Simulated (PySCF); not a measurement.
Isomers of C5H12FNSi, mass 133.072 u with the commonest isotopes. Computed with PBE0/pcSseg-1 in PySCF (dipole) on a GFN2-xTB geometry, gas phase. One conformer each, none proved a minimum here; rigid rotors.

Question: Order these by rotational constant C, largest first.
A. `[CH3:1][CH2:2][C@@H:3]1[CH2:4][Si@H:5]([CH2:6][F:7])[NH:8]1` with C1–C2–C3–C4 -71°, C4–Si5–C6–F7 104°, C2–C3–C4–Si5 -128°, C3–C4–Si5–C6 116°, C4–Si5–N8–C3 -9°, C2–C3–N8–Si5 132°
B. `[NH2:1][Si@@H:2]1[CH2:3][CH2:4][C@H:5]1[CH2:6][CH2:7][F:8]` with H–N1–Si2–C3 -94° and 46°, C4–C5–C6–C7 178°, C5–C6–C7–F8 -175°, N1–Si2–C3–C4 -121°, Si2–C3–C4–C5 14°, C3–C4–C5–C6 -137°, N1–Si2–C5–C4 133°
C. `[NH2:1][SiH2:2][C@@H:3]1[CH2:4][CH2:5][CH2:6][C@H:7]1[F:8]` with H–N1–Si2–C3 -176° and -33°, N1–Si2–C3–C4 -175°, Si2–C3–C4–C5 -166°, C3–C4–C5–C6 38°, C4–C5–C6–C7 -20°, C5–C6–C7–F8 -126°
D. `[H]/[N:5]=[CH:4]/[C:2]([CH3:1])([CH3:3])[SiH2:6][CH2:7][F:8]` with C1–C2–C4–N5 123°, C1–C2–Si6–C7 -53°, C2–Si6–C7–F8 163°

Answer: D (949.7 MHz), C (905.2 MHz), B (756.8 MHz), A (714.4 MHz).

Question: Order these by rotational constant A, largest first.
A. `[CH3:1][CH2:2][C@@H:3]1[CH2:4][Si@H:5]([CH2:6][F:7])[NH:8]1` with C1–C2–C3–C4 -71°, C4–Si5–C6–F7 104°, C2–C3–C4–Si5 -128°, C3–C4–Si5–C6 116°, C4–Si5–N8–C3 -9°, C2–C3–N8–Si5 132°
B. `[CH3:1][CH2:2][N:3]([SiH2:4][F:5])[CH:6]1[CH2:7][CH2:8]1` with C1–C2–N3–Si4 -78°, C2–N3–Si4–F5 -162°, C2–N3–C6–C7 72°
C. `[NH2:1][Si@@H:2]1[CH2:3][CH2:4][C@H:5]1[CH2:6][CH2:7][F:8]` with H–N1–Si2–C3 -94° and 46°, C4–C5–C6–C7 178°, C5–C6–C7–F8 -175°, N1–Si2–C3–C4 -121°, Si2–C3–C4–C5 14°, C3–C4–C5–C6 -137°, N1–Si2–C5–C4 133°
D. `[NH2:1][SiH2:2][C@@H:3]1[CH2:4][CH2:5][CH2:6][C@H:7]1[F:8]` with H–N1–Si2–C3 -176° and -33°, N1–Si2–C3–C4 -175°, Si2–C3–C4–C5 -166°, C3–C4–C5–C6 38°, C4–C5–C6–C7 -20°, C5–C6–C7–F8 -126°

Answer: A (4395 MHz), D (2681 MHz), C (2557 MHz), B (1809 MHz).

Question: Order these by out-of-plane moment Σ m c² = (Ia + Ib − Ic)/2, largest first.
A. `[NH2:1][Si@@H:2]1[CH2:3][CH2:4][C@H:5]1[CH2:6][CH2:7][F:8]` with H–N1–Si2–C3 -94° and 46°, C4–C5–C6–C7 178°, C5–C6–C7–F8 -175°, N1–Si2–C3–C4 -121°, Si2–C3–C4–C5 14°, C3–C4–C5–C6 -137°, N1–Si2–C5–C4 133°
B. `[H]/[N:5]=[CH:4]/[C:2]([CH3:1])([CH3:3])[SiH2:6][CH2:7][F:8]` with C1–C2–C4–N5 123°, C1–C2–Si6–C7 -53°, C2–Si6–C7–F8 163°
C. `[CH3:1][CH2:2][C@@H:3]1[CH2:4][Si@H:5]([CH2:6][F:7])[NH:8]1` with C1–C2–C3–C4 -71°, C4–Si5–C6–F7 104°, C2–C3–C4–Si5 -128°, C3–C4–Si5–C6 116°, C4–Si5–N8–C3 -9°, C2–C3–N8–Si5 132°
D. `[CH3:1][CH2:2][N:3]([SiH2:4][F:5])[CH:6]1[CH2:7][CH2:8]1` with C1–C2–N3–Si4 -78°, C2–N3–Si4–F5 -162°, C2–N3–C6–C7 72°
E. `[NH2:1][SiH2:2][C@@H:3]1[CH2:4][CH2:5][CH2:6][C@H:7]1[F:8]` with H–N1–Si2–C3 -176° and -33°, N1–Si2–C3–C4 -175°, Si2–C3–C4–C5 -166°, C3–C4–C5–C6 38°, C4–C5–C6–C7 -20°, C5–C6–C7–F8 -126°

Answer: B (73.69 u·Å²), C (50.53 u·Å²), A (28.14 u·Å²), D (27.15 u·Å²), E (21.42 u·Å²).

```csv
SMILES,point group,Ia (u·Å²),Ib (u·Å²),Ic (u·Å²),κ,μa (D),μb (D),μc (D)
N[Si@@H]1CC[C@H]1CCF,C1,197.67,526.36,667.75,-0.77,3.08,0.71,1.21
CC[C@@H]1C[Si@H](CF)N1,C1,114.98,693.49,707.40,-0.99,1.96,1.00,0.66
[H]/N=C/C(C)(C)[SiH2]CF,C1,195.22,484.30,532.14,-0.89,3.96,1.41,1.55
N[SiH2][C@@H]1CCC[C@H]1F,C1,188.53,412.64,558.32,-0.64,0.43,0.61,0.88
CCN([SiH2]F)C1CC1,C1,279.33,311.41,536.43,0.57,2.20,0.24,0.22
```

Timing: 5 timed runs behind this (PBE0/pcSseg-1 NMR shielding; inputs of 20 atoms) took 56 s to 2.3 min of wall time each (median 1.8 min), on one thread of various Arm Neoverse and Intel Xeon processors. The hosts were shared with other jobs.
